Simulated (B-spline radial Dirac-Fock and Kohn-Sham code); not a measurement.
## Binding energies of Th⁶⁷⁺

System: Th⁶⁷⁺ in the configuration 1s2 2s2 2p6 3s2 3p6 3d5; nuclear rms radius 5.7848 fm (A = 232).

Input file task.json (cfg lists n, l and occupation; rrms is the nuclear radius in fm):

```json
{"items": [{
  "Z": 90,
  "q": 67,
  "cfg": [[1, 0, 2], [2, 0, 2], [2, 1, 6], [3, 0, 2], [3, 1, 6], [3, 2, 5]],
  "A": 232,
  "rrms": 5.7848,
  "do": ["binding"]
}]}
```

Command: `python xray_run.py task.json out`

Level of theory: Dirac-Fock energy differences between relaxed states, corrected for Breit and QED terms; a radial atomic solver. Correlation energy is missing from these numbers. Energies are counted from the vacuum level.

All terms are in eV, carry their sign (relaxation lowers the binding energy) and add up to the binding energy; ⟨r⟩ is the mean radius of the orbital in the initial state.

| subshell | −ε (Koopmans) | relaxation | Gaunt | retardation | QED | binding energy | ⟨r⟩ (bohr) |
| --- | --- | --- | --- | --- | --- | --- | --- |
| 1s | 115436.5 | -48.62 | -491.54 | 47.03 | -237.24 | 114706.2 | 0.014 |
| 2s | 25496.8 | -14.51 | -59.95 | 4.52 | -39.28 | 25387.6 | 0.058 |
| 2p1/2 | 24753.7 | -18.58 | -98.63 | 8.86 | -2.92 | 24642.4 | 0.047 |
| 2p3/2 | 21278.6 | -14.58 | -62.79 | 14.37 | -5.24 | 21210.3 | 0.057 |
| 3s | 9626.5 | -2.09 | -14.28 | 1.32 | -10.14 | 9601.3 | 0.146 |
| 3p1/2 | 9311.1 | -2.65 | -23.10 | 2.11 | -1.20 | 9286.3 | 0.137 |
| 3p3/2 | 8430.2 | -1.96 | -14.88 | 3.75 | -1.68 | 8415.5 | 0.152 |
| 3d | 7904.6 | -2.72 | -8.75 | 1.47 | 0.20 | 7894.8 | 0.135 |

For the deepest level, K (1s), the Breit terms make up -0.388 % of the binding energy, QED -0.207 % and orbital relaxation -0.042 %.

Spin-orbit splittings: 2p 3432.1 eV, 3p 870.8 eV.

Going to the tabulated ground configuration of the next ion removes an electron from M4,5 (3d), computed at 7894.8 eV. NIST lists 7810 ± 40 eV as the ionisation energy of this species (theoretical), -84.79 eV from the computed value. Where a p, d or f shell is open in either ion the computed value averages over both j values and all terms, while the table refers to the lowest levels; that difference holds spin-orbit splitting (largest in heavy or highly charged ions), term energies where several electrons share open shells, and correlation, and it can reach 10 % or more.
